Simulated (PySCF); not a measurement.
Isomers of C5H7ClO.

All values: PBE0/def2-SVPD (PySCF) at GFN2-xTB geometries, gas phase, one conformer each. Core orbitals are frozen in the response; Δα² is half the sum of the squared differences of the principal polarisabilities.

Task: Rank by HOMO energy, lowest first.
A. `[CH3:1][C:2]([CH3:3])([Cl:4])[CH:5]=[C:6]=[O:7]` with C1–C2–C5–C6 -19°
B. `[Cl:1][C:2]1=[CH:3][CH2:4][CH2:5][CH2:6][O:7]1` with C2–C3–C4–C5 15°, C3–C4–C5–C6 -44°, C4–C5–C6–O7 62°, C5–C6–O7–C2 -45°
C. `[CH3:1][C:2](=[O:3])/[C:4]([CH3:5])=[CH:6]/[Cl:7]` with C1–C2–C4–C5 -178°
D. `[CH3:1][C@@H:2]1[CH2:3][C@@H:4]1[C:5](=[O:6])[Cl:7]` with C3–C4–C5–O6 -24°

Result: D (-8.43 eV), C (-7.67 eV), A (-7.14 eV), B (-6.59 eV).

Task: Rank by mean static polarisability, highest first.
A. `[CH3:1][C:2](=[O:3])/[C:4]([CH3:5])=[CH:6]/[Cl:7]` with C1–C2–C4–C5 -178°
B. `[CH3:1][C@@H:2]1[CH2:3][C@@H:4]1[C:5](=[O:6])[Cl:7]` with C3–C4–C5–O6 -24°
C. `[CH3:1][C:2]([CH3:3])([Cl:4])[CH:5]=[C:6]=[O:7]` with C1–C2–C5–C6 -19°
D. `[CH3:1][CH2:2]/[CH:3]=[CH:4]\[C:5](=[O:6])[Cl:7]` with C1–C2–C3–C4 179°, C3–C4–C5–O6 1°

Result: D (12.05 Å³), A (11.81 Å³), C (11.51 Å³), B (11.21 Å³).

All values together:

```tsv
SMILES	μ (D)	HOMO (eV)	LUMO (eV)	α (Å³)	Δα (Å³)
CC(C)(Cl)C=C=O	2.31	-7.14	-1.41	11.51	3.99
CC/C=C\C(=O)Cl	3.65	-8.34	-2.24	12.05	8.26
CC(=O)/C(C)=C/Cl	2.28	-7.67	-1.91	11.81	6.97
C[C@@H]1C[C@@H]1C(=O)Cl	3.49	-8.43	-1.12	11.21	4.11
ClC1=CCCCO1	3.06	-6.59	0.34	11.11	4.56
```

Conformers: `[CH3:1][C:2]([CH3:3])([Cl:4])[CH:5]=[C:6]=[O:7]` with C1–C2–C5–C6 -19°; `[CH3:1][CH2:2]/[CH:3]=[CH:4]\[C:5](=[O:6])[Cl:7]` with C1–C2–C3–C4 179°, C3–C4–C5–O6 1°; `[CH3:1][C:2](=[O:3])/[C:4]([CH3:5])=[CH:6]/[Cl:7]` with C1–C2–C4–C5 -178°; `[CH3:1][C@@H:2]1[CH2:3][C@@H:4]1[C:5](=[O:6])[Cl:7]` with C3–C4–C5–O6 -24°; `[Cl:1][C:2]1=[CH:3][CH2:4][CH2:5][CH2:6][O:7]1` with C2–C3–C4–C5 15°, C3–C4–C5–C6 -44°, C4–C5–C6–O7 62°, C5–C6–O7–C2 -45°.

Cost: 5 timed runs behind this (TDDFT PBE0/def2-SVPD; inputs of 14 atoms) took 29 to 63 s of wall time each (median 33 s), on one thread of various Arm Neoverse and Intel Xeon processors (where recorded). Some hosts were shared, so the times are rough.
